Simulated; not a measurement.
Program: an electronic-structure code. Geometries: PBE0-D4/def2-TZVP. ΔE: electronic, gas phase. CCSD(T)/CBS adds triple-zeta CCSD(T) − MP2 to the extrapolated MP2 energy (def2 sets, frozen cores). Functionals use def2-TZVPP. B3LYP here is the variant with VWN-RPA as its local correlation; programs differ in this. One conformer a species, not always the lowest.

Reaction (isomerisation): `C[C@H]1N[Si@H]1C` → `C=CCN[SiH3]`

Task: Is it downhill or uphill in electronic energy at CCSD(T)/CBS, and by how much? (Best estimate.)

Result: The calculation gave: Nearly level: ΔE = +0.6 kcal/mol.

Task: What do these levels give: PBE-D4, r2SCAN-D4, B3LYP-D4, PBE0, HF/def2-QZVPP, CCSD/CBS(def2)? (Estimate.)

Result: The calculation gave: PBE-D4 5.0, r2SCAN-D4 4.3, B3LYP-D4 -1.2, PBE0 4.5, HF/def2-QZVPP -9.1, CCSD/CBS(def2) -0.3 kcal/mol.

Largest T1 diagnostic among the species: 0.011.

In def2-TZVPP, CCSD(T) changes the Hartree–Fock value by +9.0 kcal/mol (the triples alone add +0.9 kcal/mol) and MP2 changes it by +11.8 kcal/mol.

Wall-clock times of runs on species here (14 atoms): PBE-D4/def2-TZVPP single point (2 runs), 3.1 to 3.4 s each; CCSD(T)/def2-TZVPP single point (2 runs), 4.1 to 5.4 min each. They ran on 4 threads of Arm Neoverse V1 (where recorded). Some hosts were shared with other jobs. The program was a development build.
